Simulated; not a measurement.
Reaction (substitution at a C–O bond): `[CH3][GaH][O]CO` + H–F → `[CH3][GaH][O]CF` + H₂O

Gas-phase electronic energies from the program, PBE0-D4/def2-TZVP geometries. CCSD(T)/CBS adds triple-zeta CCSD(T) − MP2 to the extrapolated MP2 energy (def2 sets, frozen cores). This one scheme is used for every species. DFT in def2-TZVPP. For Ga outer-core shells are correlated without core-valence functions, which leaves a few kJ/mol of doubt a bond. Scalar relativity is left out up to krypton. Each species was taken in one conformer, which may not be the lowest. Close contacts that the SMILES don't draw, and that count in the energies: O···Ga 2.20 Å in `[CH3][GaH][O]CO`.

Is it downhill or uphill in electronic energy at CCSD(T)/CBS, and by how much? (Estimate.)

The calculation gave: Nearly level: ΔE = +2.1 kJ/mol.

What do these levels give: B2PLYP, PBE, r2SCAN, HF/def2-TZVPP, SCS-MP2/def2-TZVPP, CCSD(T)/def2-TZVPP? (An estimate is asked.)

Computed: B2PLYP -6.4, PBE -8.0, r2SCAN -3.7, HF/def2-TZVPP -14.6, SCS-MP2/def2-TZVPP 3.8, CCSD(T)/def2-TZVPP 5.2 kJ/mol.

Largest T1 diagnostic among the species: 0.013.

From PBE to PBE0 (25 % exact exchange), in def2-TZVPP and without D4, ΔE moves by +4.0 kJ/mol. In def2-TZVPP, CCSD(T) changes the Hartree–Fock value by +19.8 kJ/mol (the triples alone add +2.7 kJ/mol) and MP2 changes it by +23.0 kJ/mol.

Wall-clock times of runs on species here (2 to 12 atoms): PBE0-D4/def2-TZVP vibrational analysis (3 runs), 0.8 s to 3.6 min each; CCSD(T)/def2-TZVPP single point (4 runs), 0.25 s to 5.8 min each. They ran on 2 to 4 threads of Arm Neoverse V1 (where recorded). Some hosts were shared, so the times are rough. The program was a development build.
